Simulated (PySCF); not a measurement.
Choosing a molecule for a target property.

Species are written as SMILES; each is one conformer at its optimised geometry, gas phase, non-relativistic unless stated; the electronic structure was computed with PySCF and density fitting.

Dipoles, sizes and rotational constants follow the conformer. The torsions of the flexible species, by atom-mapped SMILES:
- `[SiH3:1][CH2:2][CH2:3][SiH2:4][CH:5]([Cl:6])[Cl:7]`: Si1–C2–C3–Si4 -179°, C2–C3–Si4–C5 178°, C3–Si4–C5–Cl6 176°
- `[CH3:1][O:2]/[C:3]([F:4])=[CH:5]/[S:6][CH3:7]`: C1–O2–C3–F4 5°, C3–C5–S6–C7 168°
- `[CH3:1][CH2:2][CH2:3][P@@H:4]([CH3:5])=[O:6]`: C1–C2–C3–P4 -63°, C2–C3–P4–C5 -169°
- `[CH3:1][N:2]([CH3:3])[C:4](=[O:5])[CH2:6][CH2:7][SH:8]`: C1–N2–C4–O5 -179°, N2–C4–C6–C7 -178°, C4–C6–C7–S8 -70°, H–S8–C7–C6 66°
- `[CH3:1][CH2:2][P:3]([CH3:4])[CH2:5][OH:6]`: C1–C2–P3–C4 -80°, C2–P3–C5–O6 -69°, H–O6–C5–P3 -59°
- `[CH3:1][O:2][CH2:3][CH2:4][PH:5][CH3:6]`: C1–O2–C3–C4 -171°, O2–C3–C4–P5 33°, C3–C4–P5–C6 -96°

Question: Wanted: HOMO–LUMO gap between 6 eV and 7 eV (PBE0/def2-SVPD) and lowest singlet excitation below 5.4 eV (TDDFT PBE0/def2-SVPD), at GFN2-xTB geometries. Which candidate meets both?
A. `FC1=CC=CC=[O+]1`
B. `CN(C)C(=O)CCS`
C. `CCC[P@@H](C)=O`
D. `CO/C(F)=C/SC`
E. `[SiH3]CC[SiH2]C(Cl)Cl`
F. `FC1=C[SiH2]C=C1`

Answer: D. Computed values:
| species | HOMO–LUMO gap | lowest singlet excitation |
| --- | --- | --- |
| FC1=C[SiH2]C=C1 | 5.28 eV | 4.42 eV |
| FC1=CC=CC=[O+]1 | 5.77 eV | 5.16 eV |
| CO/C(F)=C/SC | 6.11 eV | 4.84 eV |
| CN(C)C(=O)CCS | 6.77 eV | 5.58 eV |
| [SiH3]CC[SiH2]C(Cl)Cl | 7.56 eV | 6.21 eV |
| CCC[P@@H](C)=O | 8.25 eV | 7.11 eV |

Question: Wanted: HOMO energy below -7.8 eV (PBE0/def2-SVPD) and smallest rotational constant above 1.5 GHz (GFN2-xTB), at GFN2-xTB geometries. Which candidate meets both?
A. `FC1=C[SiH2]C=C1`
B. `C([SiH2]C(Cl)Cl)C[SiH3]`
C. `FC1=CC=CC=[O+]1`
D. `P(CC)(C)CO`
E. `CO/C(F)=C/SC`
F. `CCC[P@@H](C)=O`

Answer: C. Computed values:
```csv
species,HOMO energy,smallest rotational constant
FC1=CC=CC=[O+]1,-13.97 eV,1.863 GHz
C([SiH2]C(Cl)Cl)C[SiH3],-7.87 eV,0.370 GHz
CCC[P@@H](C)=O,-7.70 eV,1.557 GHz
FC1=C[SiH2]C=C1,-6.93 eV,1.740 GHz
P(CC)(C)CO,-6.63 eV,1.446 GHz
CO/C(F)=C/SC,-5.56 eV,0.873 GHz
```

Question: Wanted: electronic spatial extent ⟨r²⟩ about the centre of nuclear charge between 1000 bohr² and 2000 bohr² (PBE0/def2-SVPD) and dipole moment below 2 D (PBE0/def2-SVPD), at GFN2-xTB geometries. Which candidate meets both?
A. `FC1=C[SiH2]C=C1`
B. `CN(C)C(=O)CCS`
C. `[SiH3]CC[SiH2]C(Cl)Cl`
D. `C([P@H](=O)C)CC`
E. `CS/C=C(\F)OC`
F. `C(P(C)CC)O`

Answer: E. Computed values:
```
              species  electronic spatial extent ⟨r²⟩ about the centre of nuclear charge  dipole moment
      FC1=C[SiH2]C=C1                                                          666 bohr²         1.56 D
      C([P@H](=O)C)CC                                                          872 bohr²         4.01 D
           C(P(C)CC)O                                                          902 bohr²         1.19 D
         CS/C=C(\F)OC                                                         1285 bohr²         1.75 D
        CN(C)C(=O)CCS                                                         1510 bohr²         5.04 D
[SiH3]CC[SiH2]C(Cl)Cl                                                         2819 bohr²         2.17 D
```

Question: Wanted: static isotropic polarisability between 60 au and 78 au (PBE0/def2-SVPD) and lowest triplet excitation (Tamm–Dancoff) below 3.6 eV (TDA PBE0/def2-SVPD), at GFN2-xTB geometries. Which candidate meets both?
A. `FC1=C[SiH2]C=C1`
B. `CO/C(F)=C/SC`
C. `ClC([SiH2]CC[SiH3])Cl`
D. `COCCPC`
E. `Fc1cccc[o+]1`
F. `C[P@H](CCC)=O`
G. `CN(C)C(=O)CCS`

Answer: A. Computed values:
```csv
species,static isotropic polarisability,lowest triplet excitation (Tamm–Dancoff)
Fc1cccc[o+]1,53.6 au,3.42 eV
FC1=C[SiH2]C=C1,69.4 au,2.69 eV
C[P@H](CCC)=O,75.6 au,6.87 eV
CO/C(F)=C/SC,80.4 au,3.77 eV
COCCPC,82.2 au,5.29 eV
CN(C)C(=O)CCS,94.5 au,5.10 eV
ClC([SiH2]CC[SiH3])Cl,120.7 au,5.66 eV
```

Time and hardware: 8 timed runs behind this (TDDFT PBE0/def2-SVPD; inputs of 11 to 19 atoms) took 25 s to 1.9 min of wall time each (median 45 s), on one thread of various Arm Neoverse and Intel Xeon processors (where recorded). Some hosts were shared with other jobs, which can slow a run.
